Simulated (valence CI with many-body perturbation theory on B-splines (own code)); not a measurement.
## Pu44+: what each term of the Hamiltonian does

Computed by configuration interaction combined with many-body perturbation theory (CI+MBPT): four valence electrons over a frozen Dirac-Fock core [Kr] 4d10, a basis of 8 s, 8 p, 9 d, 9 f, 6 g, 3 h, 2 i functions for each j, with the one-electron correlation potential Σ1 (screened to all orders), the two-electron term Σ2, the three-electron term Σ3, Breit, model QED; selected single and double excitations, second order for the rest, scaled by the run's own slope (own B-spline code, finite nucleus).

No measured spectrum was set against this ion. As an estimate, large intervals hold to a few tenths of a per cent, small ones and those within an open d or f shell to about a per cent. Core correlation moves these levels by up to 8900 cm⁻¹, and in measured spectra 5 to 20 % of such shifts remained as error; rates that hang on mixing are uncertain with them. Only levels of the ground parity were solved; by the run's estimate the other parity begins above the list, which can be wrong where configurations are misplaced.

Each rung adds one term. CI alone is the Dirac-Coulomb CI over the frozen core; QED comes last and gives the full result, which names the levels. Energies are above (4f5/2^4) J=4 on the same rung, in cm⁻¹.

Levels are named by their leading jj configuration (3d3/2^4 stands for four electrons in 3d with j = 3/2), which in mixed levels can hold well under half, so a name can repeat and another be missing. Letters in brackets count levels of one name in rising energy.

| Level | CI alone |
| --- | --- |
| (4f5/2^4) J=2 | 47780 |
| (4f5/2^3 4f7/2) J=5 [a] | 101260 |
| (4f5/2^3 4f7/2) J=4 [a] | 131083 |
| (4f5/2^3 4f7/2) J=1 [a] | 138466 |
| (4f5/2^3 4f7/2) J=6 [a] | 142362 |
| (4f5/2^4) J=0 | 143494 |
| (4f5/2^3 4f7/2) J=7 | 154511 |
| (4f5/2^3 4f7/2) J=3 [a] | 152908 |
| (4f5/2^3 4f7/2) J=2 [a] | 156408 |
| (4f5/2^3 4f7/2) J=8 | 162403 |
| (4f5/2^3 4f7/2) J=3 [b] | 161888 |
| (4f5/2^3 4f7/2) J=2 [b] | 171300 |
| (4f5/2^3 4f7/2) J=5 [b] | 191291 |
| (4f5/2^3 4f7/2) J=4 [b] | 216765 |
| (4f5/2^2 4f7/2^2) J=6 [a] | 231780 |
| (4f5/2^3 4f7/2) J=1 [b] | 236093 |

Q: What do these energies become with core correlation, Breit and QED?

A: (4f5/2^4) J=2 46718 (-1063); (4f5/2^3 4f7/2) J=5 [a] 100834 (-426); (4f5/2^3 4f7/2) J=4 [a] 130021 (-1062); (4f5/2^3 4f7/2) J=1 [a] 138662 (+196); (4f5/2^3 4f7/2) J=6 [a] 138816 (-3546); (4f5/2^4) J=0 140845 (-2649); (4f5/2^3 4f7/2) J=7 148868 (-5643); (4f5/2^3 4f7/2) J=3 [a] 151502 (-1405); (4f5/2^3 4f7/2) J=2 [a] 154565 (-1844); (4f5/2^3 4f7/2) J=8 155272 (-7132); (4f5/2^3 4f7/2) J=3 [b] 160056 (-1831); (4f5/2^3 4f7/2) J=2 [b] 168665 (-2634); (4f5/2^3 4f7/2) J=5 [b] 186446 (-4845); (4f5/2^3 4f7/2) J=4 [b] 212111 (-4653); (4f5/2^2 4f7/2^2) J=6 [a] 229843 (-1937); (4f5/2^3 4f7/2) J=1 [b] 233075 (-3018).

Q: How does the ionisation energy move along the ladder, and which term matters most?

A: CI alone 2150.0, + Σ1 2153.9, + Σ2 2164.8, + Σ3 2164.8, + Breit 2163.9, + QED 2164.1 eV. The largest step is Σ2, 10.9 eV. NIST lists 2150 ± 110 eV (theoretical).

The run behind this needed 3.6 min (wall time) on one thread of Intel Xeon at 2.3 GHz. The host was shared, so the time is rough.
